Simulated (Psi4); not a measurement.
Intended: BF, charge -1, doublet, at a GFN2-xTB geometry (the spin is typed, not shown lowest) (a gas-phase anion, which may not be bound at this level), MP2/6-31G run with Psi4.

Psi4 was given this input:
```
memory 2 GB

molecule mol {
-1 4
  B    -0.000000   -0.000000   -1.059676
  F     0.000000    0.000000    0.588709
}

set basis 6-31g
set reference uhf

energy('mp2')
print_variables()
```

Output, abridged:

```
    SCF Algorithm Type (re)set to DF.

   => Loading Basis Set <=

    Name: 6-31G
    Role: ORBITAL
    Keyword: BASIS

         ---------------------------------------------------------
                                   SCF
               by Justin Turney, Rob Parrish, Andy Simmonett
                          and Daniel G. A. Smith
                              UHF Reference
         ---------------------------------------------------------

  ==> Geometry <==

    Molecular point group: c2v
    Full point group: C_inf_v

    Geometry (in Angstrom), charge = -1, multiplicity = 4:

       Center              X                  Y                   Z               Mass
    ------------   -----------------  -----------------  -----------------  -----------------
         B            0.000000000000     0.000000000000    -1.043621267305    11.009305360000
         F            0.000000000000     0.000000000000     0.604763732695    18.998403162730

  Running in c2v symmetry.

  Rotational constants: A = ************  B =      0.89009  C =      0.89009 [cm^-1]
  Rotational constants: A = ************  B =  26684.29339  C =  26684.29339 [MHz]
  Nuclear repulsion =   14.446245555589257

  Charge       = -1
  Multiplicity = 4
  Electrons    = 15
  Nalpha       = 9
  Nbeta        = 6

  ==> Algorithm <==

  SCF Algorithm Type is DF.
  DIIS enabled.
  MOM disabled.
  Fractional occupation disabled.
  Guess Type is SAD.
  Energy threshold   = 1.00e-08
  Density threshold  = 1.00e-08
  Integral threshold = 1.00e-12

  ==> Primary Basis <==

  Basis Set: 6-31G
    Blend: 6-31G
    Number of shells: 10
    Number of basis functions: 18
    Number of Cartesian functions: 18
    Spherical Harmonics?: false
    Max angular momentum: 1

   => Loading Basis Set <=

    Name: (6-31G AUX)
    Role: JKFIT
    Keyword: DF_BASIS_SCF

  ==> Integral Setup <==

  SCF_SUBTYPE=INCORE selected. In-core MEM_DF algorithm will be used.
  Using in-core AOs.

  ==> MemDFJK: Density-Fitted J/K Matrices <==

    J tasked:                   Yes
    K tasked:                   Yes
    wK tasked:                   No
    Algorithm:                 Core
    Schwarz Cutoff:           1E-12
    Mask sparsity (%):       0.0000
    Fitting Condition:        1E-10

   => Auxiliary Basis Set <=

  Basis Set: (6-31G AUX)
    Blend: CC-PVDZ-JKFIT
    Number of shells: 48
    Number of basis functions: 162
    Number of Cartesian functions: 162
    Spherical Harmonics?: false
[...]
  @DF-UHF Final Energy:  -123.93006857088695
    Total Energy =                       -123.9300685708869452
[...]
 Magnitude           :                                                    0.4500347

 ------------------------------------------------------------------------------------

  //>>>>>>>>>>>>>>>>>>>>>>>>>>>>>>>>>>>//
  //               DFMP2               //
  //<<<<<<<<<<<<<<<<<<<<<<<<<<<<<<<<<<<//

   => Loading Basis Set <=

    Name: (6-31G AUX)
    Role: RIFIT
    Keyword: DF_BASIS_MP2

	 --------------------------------------------------------
	                          DF-MP2
	      2nd-Order Density-Fitted Moller-Plesset Theory

	        Rob Parrish, Justin Turney, Andy Simmonett,
	           Ed Hohenstein, and C. David Sherrill
	 --------------------------------------------------------

	 --------------------------------------------------------
	                 NBF =    18, NAUX =   112
	 --------------------------------------------------------
	   CLASS    FOCC     OCC    AOCC    AVIR     VIR    FVIR
	   ALPHA       0       9       9       9       9       0
	    BETA       0       6       6      12      12       0
	 --------------------------------------------------------

	-----------------------------------------------------------
	 ==================> DF-MP2 Energies <====================
	-----------------------------------------------------------
	 Reference Energy          =    -123.9300685708869452 [Eh]
	 Singles Energy            =      -0.0000000000000000 [Eh]
	 Same-Spin Energy          =      -0.0429405987979790 [Eh]
	 Opposite-Spin Energy      =      -0.1042577099384247 [Eh]
	 Correlation Energy        =      -0.1471983087364037 [Eh]
	 Total Energy              =    -124.0772668796233518 [Eh]
	-----------------------------------------------------------
	 ================> DF-SCS-MP2 Energies <==================
	-----------------------------------------------------------
	 SCS Same-Spin Scale       =       0.3333333333333333 [-]
	 SCS Opposite-Spin Scale   =       1.2000000000000000 [-]
	 SCS Same-Spin Energy      =      -0.0143135329326597 [Eh]
	 SCS Opposite-Spin Energy  =      -0.1251092519261097 [Eh]
	 SCS Correlation Energy    =      -0.1394227848587693 [Eh]
	 SCS Total Energy          =    -124.0694913557457113 [Eh]
	-----------------------------------------------------------

  Variable Map:
  ----------------------------------------------------------------------------
[...]
  Array Variable Map:
  ----------------------------------------------------------------------------
[...]
[...]
```

### Question
Diagnose this run.

### Answer
The multiplicity was typed as 4. The run ends without an error, but with the wrong result: -124.07727 Eh against -124.13886 Eh for the correct input (38.65 kcal/mol). Signs: <S^2> 3.75 in place of 0.76; MP2 correlation energy -0.1472 Eh in place of -0.1635 Eh. Mend: -1 2.
```diff
 molecule mol {
--1 4
+-1 2
```
